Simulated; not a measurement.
All-electron atom: Po0.25+ in [Xe] 4f14 5d(up 5, down 4.75) 6s2 6p4 (fractional occupations, a model configuration). Calculated with a radial shooting solver on a logarithmic mesh with Libxc functionals: scalar-relativistic Kohn-Sham, PBE, spin-polarised, spherical densities, finite nucleus; open shells are filled with parallel spins first (spin-orbit coupling, left out, can overturn this in heavy ions); Fermi nuclear charge, rms radius 5.5628 fm.

Unscreened Slater integrals over Kohn-Sham orbitals (eV). They are taken over the spin-up orbitals.

\begin{tabular}{lr}
integral & value \\ \hline
F0(6p,6p) & 9.0823 \\
F2(6p,6p) & 4.8782 \\
F0(6p,6s) & 10.201 \\
G1(6p,6s) & 6.1375 \\
F0(6p,5d) & 11.320 \\
F2(6p,5d) & 3.3991 \\
G1(6p,5d) & 1.2097 \\
G3(6p,5d) & 1.0424 \\
F0(6s,6s) & 12.038 \\
F0(6s,5d) & 14.322 \\
G2(6s,5d) & 2.8053 \\
F0(5d,5d) & 20.965 \\
F2(5d,5d) & 11.007 \\
F4(5d,5d) & 7.3853 \\
\end{tabular}

Derived for the open shells (J is the average intra-shell exchange parameter used in DFT+U). 5d: Racah B = F2/49 - 5 F4/441 = 0.1409 eV, C = 35 F4/441 = 0.5861 eV, C/B = 4.16, F4/F2 = 0.671, J = (F2 + F4)/14 = 1.314 eV. 6p: J = F2/5 = 0.9756 eV.

The run behind this took 0.33 s (wall time) on one thread (processor not recorded).
